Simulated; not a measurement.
Born–Oppenheimer molecular dynamics of BClH6N2 (10 atoms, charge 0, multiplicity 1). It starts at the highest image of a converged band. Of that band: The profile has 2 maxima (images 3, 5) with wells between them (image 4): this band takes more than one step, which may be the mechanism or a detour left from its start path. A structure lower than the first end lies on the path between it and the top, so the climb from that side starts below the end, which may itself be a saddle point or a shallow side well. Neighbouring images differ by up to 1.9 eV, so the band resolves the path poorly. A vibrational analysis at the climbing image gives one clearly imaginary mode, 712i cm⁻¹: a first-order saddle point.

All numbers below come from RKS BLYP-D4/def2-SVPD.

```
ensemble                      : NVE (velocity Verlet)
time step                     : 0.5 fs
steps asked                   : 200
starting velocities drawn for : 100 K
seed                          : 8342
```

Frames 0.5 fs apart, positions in Å.

Velocities at 60 fs (Å/ps):

```
B 4.48 -23.46 -9.64
H -4.55 -26.30 -32.65
N -0.57 -4.79 -1.30
H 2.41 29.64 34.23
H 3.02 -14.04 -4.74
N -0.89 -8.77 0.22
H 2.80 -1.47 -25.84
H -4.49 -1.70 8.09
Cl -1.01 13.66 3.77
H 8.58 -26.59 6.60
```

```xyz
10
Properties=species:S:1:pos:R:3 time_fs=60 energy_less_start_eV=-1.009 T=1075
B 0.028 -0.765 -0.222
H 0.251 -1.732 0.436
N 1.163 -0.070 -0.756
H 1.105 0.577 -1.565
H 2.116 -0.253 -0.428
N -1.231 -0.418 -0.858
H -2.060 -1.010 -0.898
H -1.387 0.524 -1.224
Cl -0.392 2.864 0.944
H -0.226 1.706 1.426
10
Properties=species:S:1:pos:R:3 time_fs=60.5 energy_less_start_eV=-1.031 T=1096
B 0.030 -0.777 -0.227
H 0.248 -1.746 0.420
N 1.163 -0.073 -0.757
H 1.106 0.591 -1.547
H 2.118 -0.259 -0.431
N -1.232 -0.423 -0.858
H -2.058 -1.011 -0.910
H -1.389 0.523 -1.220
Cl -0.393 2.870 0.946
H -0.222 1.691 1.429
10
Properties=species:S:1:pos:R:3 time_fs=61 energy_less_start_eV=-1.039 T=1104
B 0.032 -0.788 -0.232
H 0.245 -1.760 0.406
N 1.163 -0.075 -0.757
H 1.107 0.605 -1.527
H 2.118 -0.266 -0.434
N -1.232 -0.427 -0.858
H -2.057 -1.011 -0.922
H -1.391 0.521 -1.216
Cl -0.393 2.877 0.948
H -0.217 1.675 1.433
10
Properties=species:S:1:pos:R:3 time_fs=61.5 energy_less_start_eV=-1.035 T=1100
B 0.034 -0.800 -0.239
H 0.241 -1.775 0.393
N 1.162 -0.077 -0.758
H 1.109 0.618 -1.507
H 2.117 -0.271 -0.437
N -1.232 -0.431 -0.857
H -2.056 -1.012 -0.933
H -1.393 0.518 -1.213
Cl -0.394 2.884 0.950
H -0.212 1.659 1.437
10
Properties=species:S:1:pos:R:3 time_fs=62 energy_less_start_eV=-1.023 T=1089
B 0.036 -0.811 -0.245
H 0.237 -1.791 0.382
N 1.162 -0.080 -0.758
H 1.110 0.630 -1.486
H 2.116 -0.277 -0.441
N -1.233 -0.436 -0.857
H -2.055 -1.013 -0.943
H -1.395 0.515 -1.210
Cl -0.394 2.891 0.952
H -0.207 1.645 1.440
10
Properties=species:S:1:pos:R:3 time_fs=62.5 energy_less_start_eV=-1.009 T=1076
B 0.038 -0.822 -0.253
H 0.232 -1.808 0.372
N 1.162 -0.082 -0.758
H 1.112 0.643 -1.465
H 2.114 -0.281 -0.445
N -1.233 -0.440 -0.856
H -2.055 -1.014 -0.953
H -1.395 0.510 -1.207
Cl -0.395 2.898 0.954
H -0.203 1.634 1.441
10
Properties=species:S:1:pos:R:3 time_fs=63 energy_less_start_eV=-0.997 T=1064
B 0.040 -0.833 -0.260
H 0.228 -1.826 0.364
N 1.163 -0.085 -0.758
H 1.113 0.657 -1.444
H 2.112 -0.286 -0.449
N -1.233 -0.444 -0.855
H -2.056 -1.016 -0.961
H -1.396 0.505 -1.204
Cl -0.395 2.905 0.956
H -0.200 1.626 1.441
10
Properties=species:S:1:pos:R:3 time_fs=63.5 energy_less_start_eV=-0.992 T=1059
B 0.042 -0.843 -0.269
H 0.222 -1.844 0.356
N 1.163 -0.087 -0.758
H 1.114 0.670 -1.423
H 2.110 -0.290 -0.453
N -1.233 -0.449 -0.855
H -2.058 -1.019 -0.969
H -1.396 0.500 -1.201
Cl -0.396 2.911 0.958
H -0.197 1.622 1.439
10
Properties=species:S:1:pos:R:3 time_fs=64 energy_less_start_eV=-0.995 T=1063
B 0.044 -0.854 -0.278
H 0.217 -1.863 0.349
N 1.163 -0.090 -0.757
H 1.114 0.685 -1.403
H 2.108 -0.294 -0.457
N -1.233 -0.453 -0.853
H -2.060 -1.023 -0.976
H -1.396 0.494 -1.199
Cl -0.396 2.918 0.960
H -0.194 1.622 1.436
10
Properties=species:S:1:pos:R:3 time_fs=64.5 energy_less_start_eV=-1.008 T=1075
B 0.046 -0.864 -0.287
H 0.211 -1.882 0.343
N 1.163 -0.093 -0.757
H 1.114 0.700 -1.383
H 2.106 -0.298 -0.461
N -1.233 -0.457 -0.852
H -2.062 -1.027 -0.981
H -1.395 0.487 -1.196
Cl -0.397 2.924 0.962
H -0.192 1.626 1.430
10
Properties=species:S:1:pos:R:3 time_fs=65 energy_less_start_eV=-1.029 T=1095
B 0.047 -0.875 -0.296
H 0.206 -1.901 0.337
N 1.163 -0.096 -0.756
H 1.114 0.716 -1.364
H 2.106 -0.301 -0.465
N -1.233 -0.461 -0.851
H -2.065 -1.032 -0.986
H -1.394 0.481 -1.195
Cl -0.397 2.930 0.964
H -0.191 1.635 1.423
10
Properties=species:S:1:pos:R:3 time_fs=65.5 energy_less_start_eV=-1.055 T=1121
B 0.049 -0.885 -0.306
H 0.200 -1.919 0.331
N 1.164 -0.099 -0.755
H 1.113 0.732 -1.345
H 2.106 -0.305 -0.468
N -1.233 -0.466 -0.850
H -2.067 -1.037 -0.990
H -1.392 0.475 -1.194
Cl -0.397 2.936 0.966
H -0.190 1.649 1.413
```

Of the whole run (100 fs, mean temperature of the second half 1094 K): The conserved energy stayed within 0.13 meV per atom of its start (net change 0.056 meV per atom), so the integration is sound. The kinetic energy rose, since the run started high on the potential surface and went downhill. It ends in pieces (BH5N2 + ClH), so much of that is their flight and rotation, not heat. A run of 0.1 ps of so small a system gives no equilibrium averages. The orbitals stay closed-shell, which can raise the energy where a bond breaks towards radicals; this wasn't checked here.

Time of the run: 3.7 min on 4 threads of Arm Neoverse V2, with other jobs on the host, peak memory 0.17 GiB.
